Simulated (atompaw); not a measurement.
# Zn (Z = 30) PAW (atompaw): all-electron and pseudo phase curves

atompaw 4.2.0.5 input, output lines left out:

```
Zn 30
GGA-PBESOL scalarrelativistic loggrid 1500 logderivrange -3 5 201
4 4 3 0 0 0
4 1 0
0 0 0
c
c
c
v
c
c
v
v
2
3.00 2.95 2.35 1.92
y
0.5
n
y
2.1
n
y
-0.05
n
custom polynom gramschmidtortho sinc
bessel
2.15
3.00
3.00
3.00
1.55
1.55
```

The phase is arctan(r·u′/u) with u = r·R(r), unwrapped; energies in Ry, scanned from -3 to 5 Ry. A pole is an energy at which the radial function vanishes at the test radius. The pseudo phase is shifted by a multiple of π to meet the all-electron one at the reference energy, and phase errors are pseudo minus all-electron; the curves can meet again beyond the range given. Levels narrower than the energy grid can be missing from the lists of poles.

```csv
channel,radius (bohr),reference energy (Ry),"poles, all-electron","poles, pseudo",unbroken range about the reference energy with phases within 0.05 rad,phase error 1 Ry above the reference energy (rad)
s,3.02,-0.44,0.28,0.28,the whole range,+0.000
p,3.02,-0.08,1.15,1.15,the whole range,-0.000
d,3.02,-0.75,"-0.72, 2.74","-0.72, 2.82",below 4.0,+0.000
```

Phases in the s channel:

```csv
E (Ry),all-electron,pseudo
-3.00,1.355,1.356
-2.76,1.343,1.343
-2.52,1.328,1.328
-2.28,1.310,1.310
-2.04,1.286,1.286
-1.80,1.255,1.255
-1.56,1.210,1.210
-1.32,1.140,1.140
-1.08,1.013,1.013
-0.84,0.718,0.718
-0.60,-0.139,-0.139
-0.36,-1.050,-1.050
-0.12,-1.373,-1.373
0.12,-1.513,-1.513
0.36,-1.596,-1.596
0.60,-1.655,-1.655
0.84,-1.707,-1.707
1.08,-1.757,-1.757
1.32,-1.814,-1.814
1.56,-1.886,-1.885
1.80,-1.989,-1.987
2.04,-2.160,-2.154
2.28,-2.489,-2.471
2.52,-3.123,-3.079
2.76,-3.796,-3.753
3.00,-4.160,-4.132
3.24,-4.343,-4.322
3.48,-4.447,-4.431
3.72,-4.515,-4.501
3.96,-4.563,-4.550
4.20,-4.599,-4.587
4.44,-4.628,-4.615
4.68,-4.651,-4.639
4.92,-4.671,-4.658
```

The atompaw run behind this took 7.2 s on one thread (processor not recorded).
